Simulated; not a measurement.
The aim was a calculation of C6H11O (SMILES [CH]=C(O)C(C)(C)C), doublet, geometry from GFN2-xTB with PBE/6-31G run with an electronic-structure code.

Here is a job for the program.
Input:
```yaml
crystal:
  periodic: [false, false, false]
  atoms:
    - {symbol: C, position_ang: [3.84862074, -0.74427033, -0.30054318]}
    - {symbol: C, position_ang: [1.76515375, 0.10209678, 0.66923090]}
    - {symbol: O, position_ang: [1.62905349, 1.36754251, 2.93503692]}
    - {symbol: C, position_ang: [-0.88961533, -0.15235295, -0.52091480]}
    - {symbol: C, position_ang: [-1.92138083, 2.51739873, -0.91659448]}
    - {symbol: C, position_ang: [-2.54210949, -1.60763505, 1.34993892]}
    - {symbol: C, position_ang: [-0.78002102, -1.55285842, -3.03978525]}
    - {symbol: H, position_ang: [4.46572345, -1.73279726, -1.93063327]}
    - {symbol: H, position_ang: [3.30604312, 1.49799924, 3.63173695]}
    - {symbol: H, position_ang: [-1.97771228, 3.53164033, 0.86790712]}
    - {symbol: H, position_ang: [-0.73204075, 3.56001625, -2.23050866]}
    - {symbol: H, position_ang: [-3.82597532, 2.42571215, -1.68737735]}
    - {symbol: H, position_ang: [-2.60417945, -0.63152871, 3.15539427]}
    - {symbol: H, position_ang: [-4.45697997, -1.76761047, 0.61667792]}
    - {symbol: H, position_ang: [-1.79436777, -3.49964638, 1.64848046]}
    - {symbol: H, position_ang: [0.40629522, -0.54745256, -4.38285493]}
    - {symbol: H, position_ang: [-0.03038464, -3.44939561, -2.78835868]}
    - {symbol: H, position_ang: [-2.67273636, -1.70154963, -3.82875176]}
basis:
  gaussian:
    orbitals: 6-31G
hamiltonian:
  xc: pbe
magnetization: {spin_polarized: true, initial_magnetization: 1}
```

It wrote (shortened):

```
Functional definition: PBE
1189 factors; integrals over basis functions are off by at most 3.0e-4 eV
mean field evaluation 1: about -8339.1627 eV, gradient 6.6e1 eV
mean field evaluation 2: about -7530.1073 eV, gradient 2.1e2 eV
mean field evaluation 4: about -7962.2015 eV, gradient 1.6e2 eV
mean field evaluation 8: about -8370.9423 eV, gradient 1.3e0 eV
mean field evaluation 16: about -8371.7500 eV, gradient 4.3e-1 eV
mean field evaluation 32: about -8371.7979 eV, gradient 7.6e-4 eV
mean field evaluation 64: about -8205.6228 eV, gradient 1.1e2 eV
mean field evaluation 96: about -8371.6537 eV, gradient 1.7e-1 eV
mean field evaluation 128: about -8371.7783 eV, gradient 2.3e-4 eV
mean field evaluation 160: about -8367.2655 eV, gradient 1.9e1 eV
mean field evaluation 192: about -8371.4382 eV, gradient 9.3e-1 eV
mean field evaluation 224: about -8369.4423 eV, gradient 8.0e-3 eV
mean field evaluation 256: about -8371.5982 eV, gradient 1.5e-1 eV
mean field evaluation 288: about -8371.6451 eV, gradient 3.5e-1 eV
mean field evaluation 320: about -8368.5135 eV, gradient 1.6e1 eV
mean field evaluation 352: about -8371.7262 eV, gradient 6.8e-1 eV
mean field evaluation 384: about -8365.6083 eV, gradient 8.0e0 eV
mean field evaluation 416: about -8371.3361 eV, gradient 4.6e0 eV
mean field evaluation 448: about -8371.6748 eV, gradient 6.4e-1 eV
mean field evaluation 480: about -8371.5146 eV, gradient 1.2e0 eV
mean field evaluation 512: about -8366.8458 eV, gradient 1.5e1 eV
mean field evaluation 544: about -8371.7556 eV, gradient 6.1e-1 eV
mean field evaluation 576: about -8365.1931 eV, gradient 7.9e0 eV
mean field evaluation 608: about -8367.9722 eV, gradient 5.6e0 eV
mean field evaluation 640: about -8370.6280 eV, gradient 4.3e0 eV
mean field evaluation 672: about -8371.7802 eV, gradient 4.1e-1 eV
mean field -8371.80400331 eV, -307.6581225092 hartree, gradient 3.0e-6 eV, S^2 3.620071; 31 other end points of the search recorded, 0 dependent functions left out
reference -8371.80407752 eV, -307.6581252361 hartree; 28, 27 occupied and 57, 58 virtual orbitals, 1189 factors
Total energy: -8371.80407752 eV, -307.6581252361 hartree
```

Question: What went wrong, and how is it mended?

Answer: Coordinates in bohr were typed under position_ang. The run ends without an error, but with the wrong result: -307.65813 Eh against -309.88916 Eh for the correct input (2.23 Eh). Signs: <S^2> 3.62 in place of 0.76. Mend: convert them to ångström.
Input:
```diff
   atoms:
-    - {symbol: C, position_ang: [3.84862074, -0.74427033, -0.30054318]}
-    - {symbol: C, position_ang: [1.76515375, 0.10209678, 0.66923090]}
-    - {symbol: O, position_ang: [1.62905349, 1.36754251, 2.93503692]}
-    - {symbol: C, position_ang: [-0.88961533, -0.15235295, -0.52091480]}
-    - {symbol: C, position_ang: [-1.92138083, 2.51739873, -0.91659448]}
-    - {symbol: C, position_ang: [-2.54210949, -1.60763505, 1.34993892]}
-    - {symbol: C, position_ang: [-0.78002102, -1.55285842, -3.03978525]}
-    - {symbol: H, position_ang: [4.46572345, -1.73279726, -1.93063327]}
-    - {symbol: H, position_ang: [3.30604312, 1.49799924, 3.63173695]}
-    - {symbol: H, position_ang: [-1.97771228, 3.53164033, 0.86790712]}
-    - {symbol: H, position_ang: [-0.73204075, 3.56001625, -2.23050866]}
-    - {symbol: H, position_ang: [-3.82597532, 2.42571215, -1.68737735]}
-    - {symbol: H, position_ang: [-2.60417945, -0.63152871, 3.15539427]}
-    - {symbol: H, position_ang: [-4.45697997, -1.76761047, 0.61667792]}
-    - {symbol: H, position_ang: [-1.79436777, -3.49964638, 1.64848046]}
-    - {symbol: H, position_ang: [0.40629522, -0.54745256, -4.38285493]}
-    - {symbol: H, position_ang: [-0.03038464, -3.44939561, -2.78835868]}
-    - {symbol: H, position_ang: [-2.67273636, -1.70154963, -3.82875176]}
+    - {symbol: C, position_ang: [2.03660239, -0.39385090, -0.15904060]}
+    - {symbol: C, position_ang: [0.93407914, 0.05402729, 0.35414174]}
+    - {symbol: O, position_ang: [0.86205798, 0.72367233, 1.55315465]}
+    - {symbol: C, position_ang: [-0.47076416, -0.08062171, -0.27565624]}
+    - {symbol: C, position_ang: [-1.01675095, 1.33215004, -0.48504091]}
+    - {symbol: C, position_ang: [-1.34522641, -0.85072383, 0.71435691]}
+    - {symbol: C, position_ang: [-0.41276935, -0.82173729, -1.60858508]}
+    - {symbol: H, position_ang: [2.36315908, -0.91695682, -1.02164713]}
+    - {symbol: H, position_ang: [1.74948268, 0.79270706, 1.92183243]}
+    - {symbol: H, position_ang: [-1.04656027, 1.86886358, 0.45927667]}
+    - {symbol: H, position_ang: [-0.38737928, 1.88387947, -1.18033435]}
+    - {symbol: H, position_ang: [-2.02461895, 1.28363159, -0.89292164]}
+    - {symbol: H, position_ang: [-1.37807242, -0.33419060, 1.66976274]}
+    - {symbol: H, position_ang: [-2.35853223, -0.93537918, 0.32633190]}
+    - {symbol: H, position_ang: [-0.94953853, -1.85193311, 0.87233829]}
+    - {symbol: H, position_ang: [0.21500217, -0.28969942, -2.31930695]}
+    - {symbol: H, position_ang: [-0.01607886, -1.82534155, -1.47553587]}
+    - {symbol: H, position_ang: [-1.41435117, -0.90042129, -2.02608818]}
 basis:
```
